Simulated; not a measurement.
The first iterations of a band of C2H8N2Si (13 atoms, charge 0, multiplicity 1).

All numbers below come from an electronic-structure code, RKS PBE-D4/def2-mTZVP.

| Item | Value |
| --- | --- |
| movable images | 9 |
| climbing image | yes |
| spring | 5.0 eV/Å² |
| optimiser | quadratic models (default) |
| start path | through a guess of the saddle point |
| force threshold | 0.05 eV/Å |
| iteration limit | 60 |
| end points | relaxed |

First end point:

```xyz
13
Properties=species:S:1:pos:R:3
N -1.978 -0.666 1.390
C -0.772 -0.237 1.314
C 0.281 -0.969 0.556
Si 0.561 -0.194 -1.162
N 0.897 1.512 -1.006
H -2.558 -0.006 1.932
H -0.439 0.714 1.776
H -0.021 -2.018 0.413
H 1.242 -0.935 1.094
H 1.776 -0.798 -1.797
H -0.647 -0.524 -1.994
H 1.549 1.929 -1.668
H 0.128 2.159 -0.833
```

Last end point:

```xyz
13
Properties=species:S:1:pos:R:3
N -1.686 -0.313 1.560
C -0.553 0.261 1.223
C 0.425 -0.682 0.652
Si 0.565 -0.141 -1.178
N 1.145 1.494 -1.161
H -2.465 0.242 1.914
H -1.872 -1.336 1.501
H 0.187 -1.771 0.731
H 1.432 -0.493 1.055
H 1.564 -0.988 -1.908
H -0.775 -0.398 -1.819
H 1.397 1.962 -2.029
H 0.658 2.127 -0.526
```

| iteration | highest image above the first end (eV) | largest band force component (eV/Å) |
| --- | --- | --- |
| 1 | 11.438 | 64.168 |
| 2 | 4.682 | 8.630 |
| 3 | 3.937 | 5.897 |
| 4 | 3.431 | 2.266 |
| 5 | 3.661 | 2.707 |
| 6 | 3.804 | 1.627 |

**Question.** Does the band converge within its limit, and where does its top end?

**Answer.** It converged. It ended after 18 iterations with the highest image 3.703 eV above the first end. Neighbouring images differ by up to 2.1 eV, so the band resolves the path poorly. A vibrational analysis at the climbing image gives one clearly imaginary mode, 1496i cm⁻¹: a first-order saddle point. The orbitals stay closed-shell, which can raise the energy where a bond breaks towards radicals; this wasn't checked here.

The run took 4.4 min on 2 threads of Intel(R) Xeon(R) Platinum 8488C (Sapphire Rapids) (shared host), peak memory 0.18 GiB.
